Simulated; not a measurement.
Lv, 116 electrons, occupied as [Rn] 5f14 6d10 7s2 7p4 (a chosen configuration; the ground configuration is not known).

All-electron calculation, scalar-relativistic Kohn-Sham, SCAN, spin-polarised, spherical densities, finite nucleus; open shells are filled with parallel spins first (spin-orbit coupling, left out, can overturn this in heavy ions); meta-GGA in the generalised Kohn-Sham scheme; Fermi nuclear charge, rms radius 6.12 fm (estimated from 0.836 A^(1/3) + 0.57 fm). Program: a radial shooting solver on a logarithmic mesh with Libxc functionals.

Energy parts (hartree):
| part | energy |
|---|---|
| total | -51653.0250 |
| kinetic | 70734.4480 |
| electron-nucleus | -139765.2901 |
| Hartree | 18109.2241 |
| exchange-correlation | -731.4070 |

Orbitals (lengths in bohr, moments of r in powers of bohr; r(max) is where P^2 peaks; r(90%) holds 90 % of the orbital's charge):
| orbital | occ. | eigenvalue (hartree) | <r> | r(max) | <r^2> | r(90%) |
|---|---|---|---|---|---|---|
| 1s up | 1 | -7798.040 | 0.009131 | 0.004745 | 0.0001233 | 0.0176 |
| 1s down | 1 | -7798.040 | 0.009131 | 0.004745 | 0.0001233 | 0.0176 |
| 2s up | 1 | -1619.012 | 0.03840 | 0.03185 | 0.001782 | 0.0611 |
| 2s down | 1 | -1619.012 | 0.03840 | 0.03185 | 0.001782 | 0.0611 |
| 2p up | 3 | -1182.389 | 0.03965 | 0.03031 | 0.001943 | 0.0654 |
| 2p down | 3 | -1182.388 | 0.03965 | 0.03031 | 0.001943 | 0.0654 |
| 3s up | 1 | -438.7872 | 0.1008 | 0.09297 | 0.01170 | 0.149 |
| 3s down | 1 | -438.7864 | 0.1008 | 0.09297 | 0.01170 | 0.149 |
| 3p up | 3 | -322.7180 | 0.1118 | 0.1029 | 0.01455 | 0.168 |
| 3p down | 3 | -322.7173 | 0.1118 | 0.1029 | 0.01455 | 0.168 |
| 3d up | 5 | -257.4114 | 0.1037 | 0.08575 | 0.01255 | 0.160 |
| 3d down | 5 | -257.4107 | 0.1037 | 0.08575 | 0.01255 | 0.160 |
| 4s up | 1 | -128.3085 | 0.2150 | 0.2067 | 0.05223 | 0.307 |
| 4s down | 1 | -128.3078 | 0.2150 | 0.2067 | 0.05223 | 0.307 |
| 4p up | 3 | -90.79599 | 0.2444 | 0.2344 | 0.06785 | 0.352 |
| 4p down | 3 | -90.79550 | 0.2444 | 0.2344 | 0.06785 | 0.352 |
| 4d up | 5 | -65.89047 | 0.2529 | 0.2376 | 0.07348 | 0.372 |
| 4d down | 5 | -65.88982 | 0.2529 | 0.2376 | 0.07348 | 0.372 |
| 4f up | 7 | -43.52617 | 0.2393 | 0.1999 | 0.06589 | 0.363 |
| 4f down | 7 | -43.52538 | 0.2393 | 0.1999 | 0.06589 | 0.363 |
| 5s up | 1 | -34.76008 | 0.4224 | 0.4103 | 0.1994 | 0.593 |
| 5s down | 1 | -34.76022 | 0.4225 | 0.4103 | 0.1995 | 0.593 |
| 5p up | 3 | -22.21586 | 0.4922 | 0.4752 | 0.2716 | 0.695 |
| 5p down | 3 | -22.21786 | 0.4923 | 0.4752 | 0.2716 | 0.695 |
| 5d up | 5 | -12.98640 | 0.5519 | 0.5205 | 0.3444 | 0.792 |
| 5d down | 5 | -12.98810 | 0.5519 | 0.5205 | 0.3445 | 0.792 |
| 5f up | 7 | -4.64412 | 0.6394 | 0.5648 | 0.4723 | 0.954 |
| 5f down | 7 | -4.64318 | 0.6395 | 0.5647 | 0.4724 | 0.954 |
| 6s up | 1 | -6.97981 | 0.8442 | 0.8021 | 0.7926 | 1.18 |
| 6s down | 1 | -6.98745 | 0.8453 | 0.8022 | 0.7950 | 1.19 |
| 6p up | 3 | -3.46911 | 1.053 | 0.9744 | 1.236 | 1.49 |
| 6p down | 3 | -3.48344 | 1.054 | 0.9755 | 1.238 | 1.49 |
| 6d up | 5 | -0.97599 | 1.410 | 1.213 | 2.270 | 2.07 |
| 6d down | 5 | -0.97803 | 1.401 | 1.208 | 2.234 | 2.05 |
| 7s up | 1 | -0.80166 | 2.005 | 1.753 | 4.525 | 2.91 |
| 7s down | 1 | -0.77914 | 1.972 | 1.752 | 4.369 | 2.84 |
| 7p up | 3 | -0.22293 | 2.983 | 2.493 | 10.12 | 4.41 |
| 7p down | 1 | -0.17339 | 3.007 | 2.442 | 10.40 | 4.51 |

The highest occupied level is 7p down at -4.718 eV. The density falls to 0.001 e/bohr^3 at r = 4.86 bohr. The spin density at the nucleus is -147.4 e/bohr^3 (1s -3.2, 2s 1.5, 3s 3.2, 4s 4.5, 5s 15.7, 6s 48.5, 7s -217.6). Summed over all electrons, <r^2> = 95.68 bohr^2, which gives a Langevin (diamagnetic) susceptibility term of -75.8 x 10^-6 cm^3/mol. Spin moment in Bohr magnetons: 2. The electron density at the nucleus is 5.914e+07 e/bohr^3 (large components only).

Run time: the calculation behind this took 0.47 s of wall time on one thread (processor not recorded).
